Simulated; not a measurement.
Q: These are the eigenvalues of the occupied orbitals of an atom or ion with whole-number occupations (hartree). All-electron calculation, scalar-relativistic Kohn-Sham, PBE, spin-polarised, spherical densities, point nucleus. Program: a radial shooting solver on a logarithmic mesh with Libxc functionals.

| orbital | eigenvalue |
|---|---|
| 1s up | -3727.127 |
| 1s down | -3727.127 |
| 2s up | -681.8209 |
| 2s down | -681.8208 |
| 2p up | -576.0595 |
| 2p down | -576.0595 |
| 3s up | -168.1835 |
| 3s down | -168.1835 |
| 3p up | -138.3913 |
| 3p down | -138.3912 |
| 3d up | -110.3841 |
| 3d down | -110.3840 |
| 4s up | -40.68992 |
| 4s down | -40.68983 |
| 4p up | -30.94357 |
| 4p down | -30.94346 |
| 4d up | -20.40786 |
| 4d down | -20.40774 |
| 4f up | -8.97159 |
| 4f down | -8.97146 |
| 5s up | -8.14892 |
| 5s down | -8.14872 |
| 5p up | -5.27364 |
| 5p down | -5.27336 |
| 5d up | -2.11613 |
| 5d down | -2.11560 |
| 6s up | -1.04473 |
| 6s down | -1.04345 |
| 6p up | -0.44893 |
| 6p down | -0.44504 |
| 7s up | -0.08657 |

Which element is it, and in what charge state? The configuration may be excited. Open shells, if any, are filled with parallel spins first.

A: Z = 87, francium, charge 0: Fr in [Rn] 7s1. The list shows which subshells hold electrons but not how many an open one holds; the 1s level, -3727.1 hartree, gives Z - s = 86.3 by -(Z - s)^2/2, which with screening and relativity narrows Z to a few neighbours, and the depths of the outer levels then fix element, charge and occupations together.

The run behind this took 0.38 s of wall time on one thread (processor not recorded).
